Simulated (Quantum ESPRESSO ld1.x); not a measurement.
Results of a calculation; reference values are marked as such.
Species: the curium ion Cm+. Configuration: [Xe] 4f14 5d10 5f7 6s1.5 6p6 7s2 7p0.5 (fractional occupations, a model configuration). Code: ld1.x of Quantum ESPRESSO 7.5. Model: Dirac Kohn-Sham, revPBE, spin-unpolarised, spherical densities, point nucleus; open shells fill j = l - 1/2 first.

Unscreened Slater integrals over Kohn-Sham orbitals (cm^-1). Large and small components are both included. Empty in this configuration: 7p3/2.

| integral | value |
|---|---|
| F0(7p1/2,7p1/2) | 48315 |
| F0(7p1/2,7s1/2) | 52465 |
| G1(7p1/2,7s1/2) | 34220 |
| F0(7p1/2,5f7/2) | 61664 |
| G4(7p1/2,5f7/2) | 2747.9 |
| F0(7p1/2,5f5/2) | 61785 |
| G2(7p1/2,5f5/2) | 2926.8 |
| F0(7p1/2,7p3/2) | 44774 |
| G2(7p1/2,7p3/2) | 23187 |
| F0(7s1/2,7s1/2) | 58439 |
| F0(7s1/2,5f7/2) | 73413 |
| G3(7s1/2,5f7/2) | 4617.0 |
| F0(7s1/2,5f5/2) | 73601 |
| G3(7s1/2,5f5/2) | 4363.2 |
| F0(7s1/2,7p3/2) | 47739 |
| G1(7s1/2,7p3/2) | 24625 |
| F0(5f7/2,5f7/2) | 164230 |
| F2(5f7/2,5f7/2) | 81115 |
| F4(5f7/2,5f7/2) | 52752 |
| F6(5f7/2,5f7/2) | 38647 |
| F0(5f7/2,5f5/2) | 166410 |
| F2(5f7/2,5f5/2) | 82258 |
| F4(5f7/2,5f5/2) | 53528 |
| G2(5f7/2,5f5/2) | 82148 |
| G4(5f7/2,5f5/2) | 53470 |
| G6(5f7/2,5f5/2) | 39189 |
| F0(5f7/2,7p3/2) | 54339 |
| F2(5f7/2,7p3/2) | 9001.2 |
| G2(5f7/2,7p3/2) | 2328.9 |
| G4(5f7/2,7p3/2) | 2090.6 |
| F0(5f5/2,5f5/2) | 168680 |
| F2(5f5/2,5f5/2) | 83506 |
| F4(5f5/2,5f5/2) | 54389 |
| F0(5f5/2,7p3/2) | 54431 |
| F2(5f5/2,7p3/2) | 8744.6 |
| G2(5f5/2,7p3/2) | 2245.6 |
| G4(5f5/2,7p3/2) | 2015.6 |
| F0(7p3/2,7p3/2) | 42105 |
| F2(7p3/2,7p3/2) | 23157 |

The run behind this took 2 s of wall time on one thread (processor not recorded).
